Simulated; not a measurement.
Ligand exchange: SiH(CH3)2Br + Zn(CH3)Br → SiH(CH3)3 + ZnBr2

Species: SiH(CH3)2Br, singlet; Zn(CH3)Br, singlet; SiH(CH3)3 (trimethylsilane), singlet; ZnBr2 `[Br][Zn][Br]`, singlet. The partners trade Br for CH3: Si–Br and Zn–CH3 bonds give way to Si–CH3 and Zn–Br.

Shapes, held fixed at every level: PBE0-D4/def2-TZVP. Programs: an electronic-structure code. The zero-point and thermal change to 298 K, harmonic and unscaled (PBE0-D4/def2-TZVP), is +2.1 kJ/mol.

**Question.** Estimate ΔH(298 K) of this reaction.

**Answer.** wB97M-V/def2-TZVPP gives ΔH(298 K) = -37.9 kJ/mol; the levels span -71.2 to -25.3. The median of the levels is -41.8. No measured value is set beside it here. Relativity is left out for Br, Zn unless named. Core time is wall time times threads, on shared x86 and Arm servers, and rough.

```json
{"level": "HF/def2-SVP", "kind": "Hartree–Fock", "ΔH(298 K) (kJ/mol)": "-71.2", "core time (sum over the molecules)": "–"}
{"level": "HF/def2-TZVPP", "kind": "Hartree–Fock", "ΔH(298 K) (kJ/mol)": "-68.2", "core time (sum over the molecules)": "–"}
{"level": "SPW92/def2-TZVPP", "kind": "LDA", "ΔH(298 K) (kJ/mol)": "-25.3", "core time (sum over the molecules)": "18 s"}
{"level": "r2SCAN-D4/def2-TZVPP", "kind": "meta-GGA", "ΔH(298 K) (kJ/mol)": "-36.2", "core time (sum over the molecules)": "67 s"}
{"level": "BHLYP-D4/def2-TZVPP", "kind": "global hybrid", "ΔH(298 K) (kJ/mol)": "-48.7", "core time (sum over the molecules)": "45 s"}
{"level": "r2SCAN0-D4/def2-TZVPP", "kind": "global hybrid", "ΔH(298 K) (kJ/mol)": "-42.7", "core time (sum over the molecules)": "72 s"}
{"level": "wB97X-V/def2-TZVPP", "kind": "range-separated hybrid", "ΔH(298 K) (kJ/mol)": "-40.8", "core time (sum over the molecules)": "1.8 min"}
{"level": "wB97M-V/def2-TZVPP", "kind": "range-separated hybrid", "ΔH(298 K) (kJ/mol)": "-37.9", "core time (sum over the molecules)": "2.7 min"}
```

Time and hardware: 36 timed runs behind this (inputs of 3 to 14 atoms) took 0.85 s to 4.1 min of wall time each (median 5.8 s), on 2 to 4 threads of Arm Neoverse V1 or Intel Xeon at 2.6 GHz (where recorded), plus one NVIDIA H100 GPU for one of the runs. Among them: BHLYP-D4/def2-TZVPP single point (4 runs), 2.2 to 4.8 s each on 2 to 4 threads; PBE0-D4/def2-TZVP vibrational analysis (4 runs), 22 s to 4.1 min each on 2 to 4 threads. The times give a sense of scale, and aren't a controlled comparison. Some hosts and some GPUs were shared, and the program was a development build.
